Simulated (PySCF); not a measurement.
**AtN at ROHF-MP2**

Level: ROHF-MP2. basis At def2-SVP with ECP60, N def2-SVP; scalar-relativistic core potentials; PySCF 2.14.

- state: ³Σ⁻ (triplet), unpaired electrons π ↑↑
- bond length: 2.151 Å
- harmonic wavenumber: 519 cm⁻¹
- force constant: 2.08 mdyn/Å
- rotational constant Be: 0.2776 cm⁻¹
- anharmonicity ωexe: 2.25 cm⁻¹
- vibration–rotation constant αe: 0.00181 cm⁻¹
- well depth De to At + N: 15.8 kcal/mol
- dissociation energy D0: 15.0 kcal/mol

Correlated steps freeze 5 core orbitals. Correlated levels converge slowly with the basis: in double zeta they bind strong bonds too weakly, by up to about 1 eV, and carry superposition errors of some tenths. These are scalar-relativistic numbers at best; spin–orbit coupling would shift them, the dissociation energy most. The state is the lowest determinant that a PBE0 search found; another state may lie lower at other levels.
